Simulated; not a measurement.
Stepwise reaction of `C[Si](C)(Cl)C#N` with hydrogen fluoride, as a gas-phase model of exchange steps in deposition or etching. ΔE in kJ/mol; ΔG adds harmonic PBE0-D4 terms to CCSD(T)/CBS, at 1 bar.

Calculated with an electronic-structure code (gas phase, PBE0-D4/def2-TZVP geometries, no zero-point term in ΔE). CBS: MP2 limit from def2 TZ/QZ plus the TZ coupled-cluster correction, frozen cores. This one scheme is used for every species. DFT in def2-TZVPP. B3LYP here is the variant with VWN-RPA as its local correlation; programs differ in this.

```tsv
step	reaction	PBE-D4	B3LYP-D4	ωB97M-V	CCSD(T)/CBS	ΔG(400 K)
1	`C[Si](C)(Cl)C#N` + H–F → `C[Si](F)(Cl)C#N` + CH₄	-127.3	-139.8	-136.6	-132.3	-128.0
```

Give the row of step 2, `C[Si](F)(Cl)C#N` + H–F → `N#C[Si](F)(F)Cl` + CH₄. (An estimate is asked.)

Computed: 
| step | reaction | PBE-D4 | B3LYP-D4 | ωB97M-V | CCSD(T)/CBS | ΔG(400 K) |
| --- | --- | --- | --- | --- | --- | --- |
| 2 | `C[Si](F)(Cl)C#N` + H–F → `N#C[Si](F)(F)Cl` + CH₄ | -120.3 | -132.7 | -129.6 | -127.7 | -122.4 |

By hand: ΔE of the 2 steps together at CCSD(T)/CBS.

(-132.3) + (-127.7) = -260.0 kJ/mol, or -130.0 kJ/mol a step.

In ΔE the steps differ by no more than 4.6 kJ/mol. All are downhill at CCSD(T)/CBS. ΔG lies between -128.0 and -122.4 kJ/mol a step. PBE-D4 differs from CCSD(T)/CBS by 5.0 to 7.4 kJ/mol a step. Isolated molecules leave out the surface, adducts and barriers. Largest T1 diagnostic: 0.012.

Wall times of runs on species here (2 to 12 atoms): PBE-D4/def2-TZVPP single point (5 runs), 0.2 to 3.5 s each on 2 to 4 threads; PBE0-D4/def2-TZVP vibrational analysis (5 runs), 1.2 s to 4.1 min each on 2 to 4 threads, plus one NVIDIA H100 GPU for one of the runs. They ran on AMD EPYC 7R13 or Arm Neoverse V2 (where recorded). Some hosts and some GPUs were shared with other jobs. The program was a development build.
